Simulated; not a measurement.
CoC4ClO4⁻, that is CoCl(CO)4 with one electron more. Charge -1, multiplicity 2. Geometry r2SCAN-D4/def2-SVP, that of the neutral singlet; atoms count from 1.

Cartesian coordinates in Å:
```
Co -0.064 -0.001 0.054
Cl -1.819 -0.041 1.507
C 1.285 0.029 -1.062
O 2.168 0.048 -1.791
C -1.038 -1.200 -0.892
O -1.702 -1.952 -1.441
C 0.905 -0.574 1.473
O 1.459 -0.935 2.406
C -0.449 1.762 -0.101
O -0.745 2.865 -0.154
```

The highest occupied level of the charge -1 doublet lies above zero (up to 0.03 eV). By energy differences its removal costs 1.26 eV (vertical, to the charge 0 singlet, at PBE0-D4/def2-SVP); self-interaction error and the lack of diffuse functions both raise the level.

Problem. Estimate the Mulliken populations from the PBE0/def2-SVP orbitals of the program.

Solution. 
```tsv
atom	charge (e)	spin (α − β)	d electrons
Co1	-0.64	1.00	7.55
Cl2	-0.49	0.16	–
C3	0.03	0.06	–
O4	-0.12	-0.05	–
C5	0.18	-0.02	–
O6	-0.10	-0.04	–
C7	0.18	-0.02	–
O8	-0.10	-0.04	–
C9	0.18	-0.02	–
O10	-0.10	-0.04	–
```
Mulliken values and Mayer orders depend strongly on the basis.

Problem. Where does the spin sit?

Solution. Summed by element: Co 1.00, Cl 0.16, C -0.01, O -0.15, of 1 unpaired in all. Largest on single atoms: Co1 1.00, Cl2 0.16, C3 0.06.

Problem. And the Mayer bond orders between bonded heavy atoms (over 0.3)?

Solution. Co1–Cl2 0.58 (2.28 Å); Co1–C3 1.25 (1.75 Å); Co1–C5 1.15 (1.81 Å); Co1–C7 1.15 (1.81 Å); Co1–C9 1.15 (1.81 Å); C3–O4 2.27 (1.15 Å); C5–O6 2.33 (1.14 Å); C7–O8 2.33 (1.14 Å); C9–O10 2.33 (1.14 Å).
